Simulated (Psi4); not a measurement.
The Psi4 input, for a chlorovinyl anion with its C–Cl bond stretched to 1.5 times its starting length:
```
memory 2 GB

molecule {
-1 1
C    -0.30653300   -0.14551000    0.00000000
C     0.99669000    0.12698100    0.00000000
Cl   -1.25386550   -2.56200400    0.00000000
H    -1.07763100    0.61543700    0.00000000
H     1.32556300    1.15959900    0.00000000
}

set {
  basis 6-31g**
  stability_analysis check
  scf_type pk
}

energy('scf')
print_variables()
```

Q: What does this run give for the nuclear repulsion energy, number of basis functions, total energy?

A: 
```yaml
nuclear_repulsion_energy: 64.3953 Eh
number_of_basis_functions: 59
total_energy: -536.2347 Eh
```

A gas-phase anion may not be bound at this level; its values then depend on the basis.
